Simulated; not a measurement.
Program: an electronic-structure code.

Input file:

```yaml
crystal:
  periodic: [false, false, false]
  atoms:
    - { symbol: Ge, position_ang: [-0.000276, -0.000182, -0.018217] }
    - { symbol: Ge, position_ang: [0.000732, 0.000197, 2.419424] }
    - { symbol: H, position_ang: [-1.434774, -0.236497, 2.960937] }
    - { symbol: H, position_ang: [0.922789, -1.124311, 2.962783] }
    - { symbol: H, position_ang: [0.513075, 1.361088, 2.962999] }
    - { symbol: H, position_ang: [1.440903, 0.197976, -0.560107] }
    - { symbol: H, position_ang: [-0.891916, 1.148418, -0.561968] }
    - { symbol: H, position_ang: [-0.548833, -1.346689, -0.562249] }
basis:
  gaussian: { orbitals: def2-SVP }
hamiltonian:
  xc: pbe
md:
  timestep: 0.5
  n_steps: 25
  ensemble: nvt_langevin
  temperature: 30000.0
  initial_velocities: maxwell_boltzmann
  seed: 396619
  friction: 0.5
```

Run as:

```bash
$ dft run input.yaml --threads 1 --pin off --max-ram 2048MiB --backend cpu --events-out ev --progress --plain --runs-dir out
```

Task: Is this a sound run?

Result: The starting temperature is far beyond what bonds survive. The program accepted the input, but its numbers aren't properties of this system. The run went to its last step.

```
md step     0: t =     0.00 fs  T = 26250.0 K  F+E_penalty+E_count = -113102.13623775 eV  E_kin = 27.144600 eV  (22 SCF iters)
md step     1: t =     0.50 fs  T = 31980.3 K  F+E_penalty+E_count = -113101.89675558 eV  E_kin = 33.070160 eV  (23 SCF iters)
md step     2: t =     1.00 fs  T = 22517.3 K  F+E_penalty+E_count = -113101.21530323 eV  E_kin = 23.284718 eV  (23 SCF iters)
md step     3: t =     1.50 fs  T = 23054.9 K  F+E_penalty+E_count = -113100.49122429 eV  E_kin = 23.840570 eV  (26 SCF iters)
md step     4: t =     2.00 fs  T = 41313.4 K  F+E_penalty+E_count = -113099.69031538 eV  E_kin = 42.721345 eV  (26 SCF iters)
md step     5: t =     2.50 fs  T = 32375.3 K  F+E_penalty+E_count = -113098.44326675 eV  E_kin = 33.478678 eV  (28 SCF iters)
md step     6: t =     3.00 fs  T = 39230.4 K  F+E_penalty+E_count = -113097.32774149 eV  E_kin = 40.567383 eV  (29 SCF iters)
md step     7: t =     3.50 fs  T = 25123.7 K  F+E_penalty+E_count = -113096.83316060 eV  E_kin = 25.979945 eV  (30 SCF iters)
md step     8: t =     4.00 fs  T = 25249.4 K  F+E_penalty+E_count = -113096.35546361 eV  E_kin = 26.109879 eV  (29 SCF iters)
md step     9: t =     4.50 fs  T = 22666.8 K  F+E_penalty+E_count = -113095.54452848 eV  E_kin = 23.439284 eV  (30 SCF iters)
md step    10: t =     5.00 fs  T = 34467.0 K  F+E_penalty+E_count = -113094.61820316 eV  E_kin = 35.641653 eV  (30 SCF iters)
md step    11: t =     5.50 fs  T = 36912.4 K  F+E_penalty+E_count = -113093.68749421 eV  E_kin = 38.170339 eV  (32 SCF iters)
md step    12: t =     6.00 fs  T = 25579.7 K  F+E_penalty+E_count = -113092.77846076 eV  E_kin = 26.451417 eV  (33 SCF iters)
md step    13: t =     6.50 fs  T = 29929.1 K  F+E_penalty+E_count = -113092.58025754 eV  E_kin = 30.949066 eV  (32 SCF iters)
md step    14: t =     7.00 fs  T = 20861.7 K  F+E_penalty+E_count = -113092.96244546 eV  E_kin = 21.572683 eV  (33 SCF iters)
md step    15: t =     7.50 fs  T = 17238.8 K  F+E_penalty+E_count = -113093.44799929 eV  E_kin = 17.826306 eV  (39 SCF iters)
md step    16: t =     8.00 fs  T = 16563.5 K  F+E_penalty+E_count = -113093.82660746 eV  E_kin = 17.128034 eV  (42 SCF iters)
md step    17: t =     8.50 fs  T = 24674.2 K  F+E_penalty+E_count = -113094.03676709 eV  E_kin = 25.515118 eV  (44 SCF iters)
md step    18: t =     9.00 fs  T = 27368.5 K  F+E_penalty+E_count = -113094.12881333 eV  E_kin = 28.301249 eV  (43 SCF iters)
md step    19: t =     9.50 fs  T = 21397.1 K  F+E_penalty+E_count = -113094.08140189 eV  E_kin = 22.126362 eV  (42 SCF iters)
md step    20: t =    10.00 fs  T = 24536.3 K  F+E_penalty+E_count = -113093.87768013 eV  E_kin = 25.372472 eV  (46 SCF iters)
md step    21: t =    10.50 fs  T = 20338.9 K  F+E_penalty+E_count = -113093.63616553 eV  E_kin = 21.032000 eV  (37 SCF iters)
md step    22: t =    11.00 fs  T = 28978.1 K  F+E_penalty+E_count = -113093.21663194 eV  E_kin = 29.965708 eV  (43 SCF iters)
md step    23: t =    11.50 fs  T = 24380.2 K  F+E_penalty+E_count = -113092.44624423 eV  E_kin = 25.211046 eV  (44 SCF iters)
md step    24: t =    12.00 fs  T = 25005.7 K  F+E_penalty+E_count = -113091.71374594 eV  E_kin = 25.857852 eV  (39 SCF iters)
md step    25: t =    12.50 fs  T = 34874.8 K  F+E_penalty+E_count = -113091.14559620 eV  E_kin = 36.063384 eV  (112 SCF iters)
Total energy: -113091.14564355 eV, -4156.0229464687 hartree
Atom 0 at     0.015945     0.019483     0.038385 Å, force    -4.563019     0.428871    -1.421905 eV/Å
Atom 1 at     0.071347    -0.018192     2.358759 Å, force     0.341913     1.045664     1.025362 eV/Å
Atom 2 at    -0.906127    -0.547158     3.311810 Å, force    -0.866263    -1.634058     0.822304 eV/Å
Atom 3 at     2.682350    -1.943323     3.772876 Å, force    -0.503162     0.501386    -0.286807 eV/Å
Atom 4 at    -2.179373     1.066863     3.426315 Å, force     1.085507     0.125709    -0.523273 eV/Å
Atom 5 at     1.235301     0.717092    -0.435773 Å, force     1.257915     0.103998    -0.764948 eV/Å
Atom 6 at    -1.310120     1.741247    -0.321591 Å, force     1.516967    -2.056662     0.502060 eV/Å
Atom 7 at    -1.352923    -1.509387    -0.779826 Å, force     1.730143     1.485092     0.647206 eV/Å
Dipole moment:     0.225823    -0.158783    -0.367572 e Å
```

The PBE/def2-SVP dynamics run behind this (8 atoms in its input) needed 74 s (wall time) on one thread of Arm Neoverse V1, with a peak memory of 0.13 GiB. The host was shared with other jobs. The program was a development build.
